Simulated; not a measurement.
Consider the cleavage of the In–Si bond: `[CH3][SnH2][SiH2][InH][Cl]` + `C[SeH]` → `C[Se][InH][Cl]` + `[CH3][SnH2][SiH3]`.

Gas-phase electronic energies from the program, PBE0-D4/def2-TZVP geometries. CBS: MP2 limit from def2 TZ/QZ plus the TZ coupled-cluster correction, frozen cores. DFT in def2-TZVPP. Elements past krypton have def2 core potentials. For In, Se, Sn outer-core shells are correlated without core-valence functions, which leaves a few kJ/mol of doubt a bond. Scalar relativity is left out up to krypton. One conformer a species, not always the lowest.

CCSD(T)/CBS gives -61.9 kJ/mol.

(1) Another level gave -59.8 kJ/mol. Which?
A. PBE/def2-TZVPP
B. B2PLYP/def2-TZVPP
C. HF/def2-TZVPP
D. CCSD/def2-TZVPP

Largest T1 diagnostic among the species: 0.013.

Results:

(1) D. CCSD/def2-TZVPP -59.8, PBE -54.5, HF/def2-TZVPP -76.1, B2PLYP -64.1 kJ/mol.

From BLYP to BHLYP (50 % exact exchange), in def2-TZVPP and without D4, ΔE moves by −5.6 kJ/mol. The D4 term adds +3.2 kJ/mol with B3LYP and +2.2 kJ/mol with PBE0; it sums over pairs of atoms, weighted by their polarisabilities, and B3LYP, whose exchange is more repulsive, gets the larger term. At CCSD(T), def2-SVP lies +4.1 kJ/mol from the extrapolated value and def2-TZVPP +2.8 kJ/mol.

B3LYP here is the variant with VWN-RPA as its local correlation; programs differ in this.

CCSD(T)/CBS has its own doubt, a few kJ/mol and more with outer-core shells, so smaller differences from it don't rank the levels.

Wall times of runs on species here (6 to 13 atoms): PBE0-D4/def2-TZVPP single point (4 runs), 1.5 to 4.2 s each on 2 to 4 threads, plus one NVIDIA H100 GPU for one of the runs; PBE0-D4/def2-TZVP vibrational analysis (4 runs), 43 s to 2.7 min each on 2 to 4 threads, plus one NVIDIA H100 GPU for one of the runs. The processor was AMD EPYC 7R13 (where recorded). Some hosts and some GPUs were shared with other jobs. The program was a development build.
